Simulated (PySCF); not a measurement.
In(H)2(NHtBu), C4H12InN, SMILES CC(C)(C)[NH][InH2] (GFN2-xTB optimised geometry):

```
18

In    -1.920     0.846     0.000
H     -2.959    -0.488    -0.280
H     -2.639     2.408     0.000
N      0.106     0.846     0.000
C      0.934    -0.299     0.326
C      1.078    -0.479     1.843
C      0.277    -1.540    -0.275
C      2.324    -0.098    -0.297
H      0.492     1.688     0.421
H      0.086    -0.599     2.290
H      1.678    -1.356     2.076
H      1.554     0.396     2.286
H      0.926    -2.408    -0.187
H      0.060    -1.356    -1.328
H     -0.664    -1.740     0.245
H      2.959    -0.959    -0.104
H      2.226     0.038    -1.371
H      2.800     0.787     0.121
```

Computed with B3LYP/def2-SVP, def2 effective core potentials past Kr in PySCF.

Question: What are the frontier orbital energies and the dipole moment?

Answer: HOMO-2 -8.24 eV, HOMO-1 -7.58 eV, HOMO -6.25 eV, LUMO -1.41 eV, LUMO+1 0.12 eV; dipole moment 1.43 D.

On the same geometry PBE/def2-SVP, def2 effective core potentials past Kr (PySCF) gives HOMO-2 -7.19 eV, HOMO-1 -6.56 eV, HOMO -5.26 eV, LUMO -1.85 eV, LUMO+1 -0.48 eV; dipole moment 1.56 D.
